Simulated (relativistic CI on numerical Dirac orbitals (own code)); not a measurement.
**Electric-dipole lines of Md35+**

Calculated at this level of theory: Dirac-Coulomb-Breit CI, orbitals from a KLI potential per configuration, QED by a radiative potential, unscaled Slater integrals (own radial code, finite nucleus).

Configuration list (outside the closed core [Kr] 4d10): 4f¹⁴5s²5p⁴, 4f¹⁴5s5p⁵, 4f¹⁴5s²5p³5d, 4f¹⁴5p⁶, 4f¹⁴5s5p⁴5d, 4f¹⁴5s²5p³5f, 4f¹⁴5s²5p³5g, 4f¹⁴5s5p⁴5f, 4f¹³5s²5p⁵, 4f¹⁴5p⁵5d, 4f¹⁴5s5p³5d², 4f¹⁴5s²5p²5d5f, 4f¹⁴5s²5p³6s, 4f¹⁴5s5p⁴5g, 4f¹⁴5s²5p³6p, 4f¹⁴5p⁵5f, 4f¹⁴5p⁵6s, 4f¹³5s²5p⁴5d, 4f¹⁴5s5p³5d6s, 4f¹⁴5s²5p²5f6s, 4f¹⁴5s5p⁴6s, 4f¹⁴5s²5p³6d, 4f¹⁴5s²5p²5d², 4f¹⁴5s²5p5d³, 4f¹⁴5s5p²5d³, 4f¹⁴5s²5p5d²5f, 4f¹⁴5s²5p5d²5g, 4f¹⁴5s5p²5d²5f, 4f¹⁴5p⁴5d², 4f¹⁴5p³5d³, 4f¹⁴5p³5d²5f, 4f¹⁴5p³5d²5g, 4f¹⁴5s²5p²6s², 4f¹⁴5s²5p5d6s², 4f¹⁴5s5p²5d6s², 4f¹⁴5s²5p5f6s², 4f¹⁴5s²5p5g6s², 4f¹⁴5s5p²5f6s². Double excitations out of closed p, d and f shells are left out; levels of such configurations are missing from the list, as are those of other unlisted configurations, and high levels can miss mixing partners. These lack a partner that the ground configuration has and come out too high: 4f¹³5s²5p⁴5d, 4f¹⁴5s²5p³6s, 4f¹⁴5s5p⁴5g, 4f¹⁴5s²5p³6p, 4f¹⁴5s5p⁴6s.

| λ vac (Å) | Lower | Upper | A (s⁻¹) | log gf | S velocity/length |
| --- | --- | --- | --- | --- | --- |
| 45.039 | 4f¹⁴5s²5p³5d ³F°3 [8] | 4f¹⁴5s²5p²5d² ³D2 [93] | 2.84e+12 | 0.64 | 1.01 |
| 45.050 | 4f¹⁴5s²5p³5d ³F°3 [8] | 4f¹⁴5s²5p²5d² ³F3 [92] | 4.28e+12 | 0.96 | 1.00 |
| 45.113 | 4f¹⁴5s²5p³5d ³F°4 [9] | 4f¹⁴5s²5p²5d² ³D3 [119] | 3.28e+12 | 0.85 | 1.00 |
| 45.253 | 4f¹⁴5s²5p²5d² ¹G4 [37] | 4f¹⁴5s²5p5d³ ¹G°4 [387] | 3.89e+12 | 1.03 | 0.94 |
| 45.464 | 4f¹⁴5s²5p³5d ³D°2 [10] | 4f¹⁴5s²5p²5d² ¹F3 [121] | 2.94e+12 | 0.80 | 0.99 |
| 45.476 | 4f¹⁴5s²5p³5d ³D°2 [10] | 4f¹⁴5s²5p²5d² ³D2 [120] | 2.84e+12 | 0.64 | 0.99 |
| 45.480 | 4f¹⁴5s²5p³5d ³F°4 [9] | 4f¹⁴5s²5p²5d² ³F4 [116] | 3.64e+12 | 1.01 | 0.99 |
| 45.559 | 4f¹⁴5s²5p³5d ³F°4 [9] | 4f¹⁴5s²5p²5d² ³G5 [114] | 2.98e+12 | 1.01 | 0.99 |
| 45.567 | 4f¹⁴5s²5p⁴ ³P2 [1] | 4f¹⁴5s²5p³5d ³S°1 [25] | 3.74e+12 | 0.54 | 0.99 |
| 45.674 | 4f¹⁴5s²5p³5d ³D°3 [11] | 4f¹⁴5s²5p²5d² ³F3 [127] | 3.20e+12 | 0.85 | 0.99 |
| 45.698 | 4f¹⁴5s²5p⁴ ³P2 [1] | 4f¹⁴5s²5p³5d ³P°2 [24] | 3.36e+12 | 0.72 | 0.99 |
| 45.738 | 4f¹⁴5s²5p⁴ ¹S0 [2] | 4f¹⁴5s²5p³5d ³D°1 [29] | 3.35e+12 | 0.50 | 0.99 |
| 45.815 | 4f¹⁴5s²5p⁴ ³P2 [1] | 4f¹⁴5s²5p³5d ³D°3 [23] | 3.12e+12 | 0.84 | 0.99 |
| 45.822 | 4f¹⁴5s²5p³5d ³G°5 [31] | 4f¹⁴5s²5p²5d² ³H6 [350] | 2.38e+12 | 0.99 | 0.98 |
| 46.076 | 4f¹⁴5s²5p³5d ³D°3 [11] | 4f¹⁴5s²5p²5d² ³F4 [125] | 2.68e+12 | 0.89 | 0.99 |
| 46.266 | 4f¹⁴5s²5p⁴ ¹D2 [5] | 4f¹⁴5s²5p³5d ¹F°3 [87] | 2.48e+12 | 0.75 | 0.99 |
| 46.478 | 4f¹⁴5s²5p³5d ³D°3 [23] | 4f¹⁴5s²5p²5d² ³G4 [308] | 2.82e+12 | 0.91 | 0.98 |
| 47.239 | 4f¹⁴5s²5p³5d ³D°2 [4] | 4f¹⁴5s²5p²5d² ³G3 [82] | 1.13e+12 | 0.42 | 0.99 |
| 53.768 | 4f¹⁴5s²5p³5d ³D°2 [4] | 4f¹⁴5s5p⁴5d ³G3 [65] | 1.02e+12 | 0.49 | 0.96 |
| 54.314 | 4f¹⁴5s²5p²5d² ³F2 [22] | 4f¹⁴5s5p³5d² ³G°3 [229] | 2.64e+12 | 0.91 | 0.94 |
| 61.777 | 4f¹⁴5s²5p³5d ³G°4 [19] | 4f¹⁴5s²5p³5f ¹H5 [172] | 1.12e+12 | 0.85 | 0.96 |
| 64.904 | 4f¹⁴5s²5p³5d ³F°3 [8] | 4f¹⁴5s²5p³5f ³G4 [48] | 6.58e+11 | 0.57 | 0.97 |
| 67.967 | 4f¹⁴5s²5p³5d ⁵D°4 [28] | 4f¹⁴5s²5p³5f ³G5 [168] | 1.11e+12 | 0.93 | 0.96 |
| 69.177 | 4f¹⁴5s²5p³5d ³G°5 [31] | 4f¹⁴5s²5p³5f ³H6 [175] | 1.11e+12 | 1.01 | 0.96 |
| 70.772 | 4f¹⁴5s²5p³5d ³F°4 [9] | 4f¹⁴5s²5p³5f ³G5 [50] | 6.04e+11 | 0.70 | 0.96 |
| 71.508 | 4f¹⁴5s²5p³5d ³D°3 [11] | 4f¹⁴5s²5p³5f ³F4 [54] | 9.37e+11 | 0.81 | 0.96 |
| 71.762 | 4f¹⁴5s²5p⁴ ³P1 [3] | 4f¹⁴5s²5p³5d ³P°2 [43] | 8.74e+11 | 0.53 | 0.98 |
| 72.669 | 4f¹⁴5s5p⁵ ³P°2 [13] | 4f¹⁴5s5p⁴5d ³D3 [78] | 9.91e+11 | 0.74 | 0.98 |
| 73.690 | 4f¹⁴5s²5p⁴ ¹D2 [5] | 4f¹⁴5s²5p³5d ¹F°3 [42] | 1.10e+12 | 0.80 | 0.99 |
| 74.771 | 4f¹⁴5s²5p⁴ ³P2 [1] | 4f¹⁴5s²5p³5d ³D°3 [11] | 8.52e+11 | 0.70 | 0.99 |

Terms are leading LS components. Brackets give the number of a level in order of energy, since labels repeat. The list gives strong lines, with weight on those to low levels, among the lowest 400 of 9325 levels, so that lines to higher ones, which can be the strongest, are missing. Levels whose partners in the same complex of configurations lie outside the list can be far off, and so can their lines. Rates are taken at the computed energies, electric ones in the length gauge. A velocity-to-length ratio far from 1 marks an uncertain rate.

At this charge energies of transitions that change n are usually good to better than 1 %, and those within a shell (Δn = 0) to a few per cent.

LS names give the leading component of a level, which can be under half, so a name can repeat, a term be missing and a line seem to break the LS rules.

The run behind this took 17 s of wall time on one thread of Arm Neoverse V2. The host was shared with other jobs, which can slow a run.
